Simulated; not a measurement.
`C[OH+][B-](C)(Cl)Cl` → `[CH2]` (triplet) + `C[B-]([OH2+])(Cl)Cl` at 700 K and 1 bar (formal loss of a carbene).

Computed with an electronic-structure code on PBE0-D4/def2-TZVP structures; ΔE is electronic, products minus reactants. CBS: MP2 limit from def2 TZ/QZ plus the TZ coupled-cluster correction, frozen cores. This one scheme is used for every species. Triplets are unrestricted, without spin–orbit coupling. One conformer a species, not always the lowest.

```tsv
species	CCSD(T)/CBS energy (Eh)	H − E (kJ/mol)	S (J/(mol·K))
`C[OH+][B-](C)(Cl)Cl`	-1099.94097	352.6	517.0
`[CH2]` (triplet)	-39.09499	70.4	226.8
`C[B-]([OH2+])(Cl)Cl`	-1060.69550	260.9	465.8
```

H − E and S are ideal-gas, rigid-rotor, harmonic terms from PBE0-D4/def2-TZVP, for one conformer and one mirror image of each species, with the whole ground term of open shells counted as degenerate. 1 Eh = 2625.50 kJ/mol, R = 8.31446 J/(mol·K).

Question: By hand: ΔE, ΔH, ΔS and ΔG.

Answer: ΔE = (-39.09499) + (-1060.69550) − (-1099.94097) = 0.15048 Eh = 395.1 kJ/mol. Δ(H − E) = 70.4 + 260.9 − 352.6 = -21.3, so ΔH = 373.8 kJ/mol. ΔS = 226.8 + 465.8 − 517.0 = 175.6 J/(mol·K). ΔG = 373.8 − 700 × (175.6)/1000 = 250.9 kJ/mol.

Question: By hand: the equilibrium constant, and the temperature at which ΔG would vanish if ΔH and ΔS stayed fixed.

Answer: log₁₀ K = −ΔG/(RT ln 10) = -18.7. ΔG = 0 at ΔH/ΔS = 2129 K.

The number of gas molecules changes by +1, which sets the sign of ΔS. A doubt of 5 kJ/mol in ΔE shifts log₁₀ K by 0.4 here. Other conformers and mirror images would add mixing entropy, several J/(mol·K) or more a flexible species. A triplet takes part, so the spin changes. These are equilibria of isolated gas molecules and say nothing of rates. Largest T1 diagnostic: 0.011 (customary marks: 0.02 for closed shells, 0.045 for open ones).

Wall times of runs on species here (3 to 13 atoms): PBE0-D4/def2-TZVP relaxation (3 runs), 2.4 to 67 s each on 2 to 4 threads, plus one NVIDIA H100 GPU for one of the runs; PBE0-D4/def2-TZVP vibrational analysis (3 runs), 1.9 s to 6 min each on 2 to 4 threads, plus one NVIDIA H100 GPU for one of the runs. They ran on AMD EPYC 7R13 or Arm Neoverse V1. The hosts and some GPUs were shared, and the program was a development build.
